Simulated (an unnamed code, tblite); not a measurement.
Cost and result up the ladder for AlMe2(OH) (C₂H₇AlO) (11 atoms). Charge 0, multiplicity 1. Geometry: PBE-D4/def2-SVP.

Cartesian coordinates in Å:
```
Al 0.3202 0.1024 -0.1580
C -1.3358 0.3784 -1.1767
H -2.2502 0.1936 -0.5758
H -1.3730 -0.3032 -2.0544
H -1.3951 1.4110 -1.5817
C 0.3918 -0.6766 1.6432
H 0.7230 0.0825 2.3851
H 1.1293 -1.5056 1.6962
H -0.5881 -1.0689 1.9855
O 1.7768 0.5642 -0.8770
H 2.6010 0.8221 -1.2865
```

The unnamed code on 4 threads of Arm Neoverse V1 on a shared host; xTB runs through tblite. Times are rough, summed over both states, and most runs start from the orbitals of an earlier one. PBE0-D4/def2-TZVP serves as the yardstick here, not as an exact answer. The other state is a triplet.

The xTB rows come from tblite.

xTB has no spin-polarisation term.

```tsv
level	functions	vertical triplet (eV)	difference from PBE0-D4/def2-TZVP (eV)
r2SCAN-D4/def2-TZVP	172	5.30	-0.25
PBE-D4/def2-TZVP	172	5.12	-0.43
PBE0-D4/def2-TZVP (with forces)	172	5.55	0.00
GFN1-xTB	35	5.17	-0.38
GFN2-xTB	28	4.56	-0.99
```

Problem. Estimate how long each takes.

Solution. PBE-D4/def2-TZVP 3.8 s; PBE0-D4/def2-TZVP (with forces) 7.7 s; r2SCAN-D4/def2-TZVP 9.7 s. On shared hardware such times vary by a factor of up to 3.

Time and hardware: r2SCAN-D4/def2-TZVP single point in the unnamed code (2 runs), 2.7 to 7 s each on 4 threads. Each time covers all that its run computed. The machines were shared with other jobs. The unnamed code was a development build.
